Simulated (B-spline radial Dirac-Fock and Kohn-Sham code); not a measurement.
ΔSCF core binding energies without Breit or QED terms, calculated with a radial atomic solver.

A sound run for the free radon atom, [Xe] 4f14 5d10 6s2 6p6: The ground state converged in 11 iterations, with total energy -23601.87330 Ha, virial ratio 1.84456 and highest orbital energy -10.45 eV. ΔSCF binding energies: K (1s) 98979.7 eV, L3 (2p3/2) 14663.6 eV, M5 (3d5/2) 2896.9 eV.

A second run, with one unsound setting: The ground state converged in 10 iterations, with total energy -22145.16785 Ha, virial ratio 2.07602 and highest orbital energy -15.44 eV. ΔSCF binding energies: K (1s) 98632.5 eV, L3 (2p3/2) 16073.0 eV, M5 (3d5/2) 3520.3 eV.

```
iter   energy (Ha)        error
   1   -22041.87999510  9.81e+00
   2   -22137.23242606  3.45e+00
   3   -22143.94826121  1.20e+00
   4   -22144.99552969  4.05e-01
   5   -22145.15370821  1.34e-01
   6   -22145.16777467  1.81e-03
   7   -22145.16784248  3.79e-04
   8   -22145.16784565  2.98e-05
   9   -22145.16784566  2.87e-06
  10   -22145.16784566  1.37e-07
```

Q: Which fault fits the second run best?
A. mesh too coarse
B. overfilled shell
C. tolerance below the noise
D. damping too heavy

A: A. The input had h = 1.3: h is too large to resolve the orbitals.
